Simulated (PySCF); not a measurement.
# Structure revision by computed shifts

A compound C5H4FN gives the data below (simulated from a calculation) and was assigned the structure `Fc1ccccn1`.

¹³C{¹H} NMR (computed): δ 179.6 (C, d, J = 329.6 Hz), 158.0 (CH, d, J = 3.2 Hz, 2C), 116.6 (CH, d, J = 10.3 Hz, 2C).

¹H NMR (400 MHz, computed): δ 8.96 (dd, J = 9.1, 6.4 Hz, 2H), 7.18 (dd, J = 9.1, 6.4 Hz, 2H).

- J: B3LYP/pcJ-1 (spin–dipole term only in couplings to heteroatoms)
- shielding tensors at PBE0/pcSseg-1 (GIAO)
- GFN2-xTB geometry
- run in PySCF 2.14.0 with density-fitted response routines
- fast rotation and ring inversion assumed for equivalent nuclei, non-relativistic, single conformer, gas phase

Chemical shifts δ = σref − σ; ¹H and ¹³C against TMS, all at this level.

Q: Compare with the shifts computed for the proposed structure, pairing carbons in order of shift.

A: Atoms are numbered as in `[F:1][c:2]1[cH:3][cH:4][cH:5][cH:6][n:7]1`; H(Xn) means a hydrogen on atom n.

```tsv
atom	computed for proposal	given list	difference
C2	174.2	179.6	-5.4
C6	155.1	158.0	-2.9
C4	146.3	158.0	-11.7
C5	125.3	116.6	+8.7
C3	114.5	116.6	-2.1
```

The rms difference is 7.1 ppm and the largest -11.7 ppm at C4 (aromatic CH). The proposal also would give 5 carbon signals, not 3. The proposal doesn't fit.

Q: Which isomer fits?

A: SMILES Fc1ccncc1.

Carbon types of the structure: 1 × C, 4 × CH, which accounts for all hydrogens. δC 179.6: aromatic carbon bearing fluorine; an ipso carbon deshielded by its heteroatom. δC 158.0: aromatic CH next to a ring nitrogen; the adjacent pyridine-type nitrogen withdraws density from it. δC 116.6: aromatic CH. δH 8.96: hydrogen on an aromatic CH next to a ring nitrogen; ring current plus the neighbouring ring nitrogen. The protons at 7.18 and 8.96 share a coupling of 6.4 Hz (vicinal, an ortho-type coupling).

Other isomers checked: Fc1cccnc1 (rms 11.3 ppm); C=C/C(C#N)=C\F (rms 18.6 ppm).

The data come from this structure; uniqueness wasn't tested.

Common functionals overestimate the size of one-bond C–F couplings by tens of Hz; these are unscaled. Splittings below 1 Hz are ignored in the labels, and close J values are merged. Couplings among chemically equivalent protons are left out too, so labels in AA′BB′ or AA′XX′ sets are apparent multiplicities. Unscaled 3J(H,H) at this level run about 10 % above measured values. Shifts are as computed. Against solution values, carbons near 30 ppm lie about +3 ppm off and those near 130 ppm about +5 ppm. Of 1211 compounds with measured shifts, 218 miss one by over three times the rms of a fit or turn the order of signals round; such compounds aren't used in these exercises.

Wall times with 11 atoms in the input: PBE0/pcSseg-1 NMR shielding (4 runs), 8.8 to 22 s each; B3LYP/pcJ-1 indirect spin-spin coupling, 58 s. They ran on one thread (processor not recorded). This isn't a like-for-like benchmark.
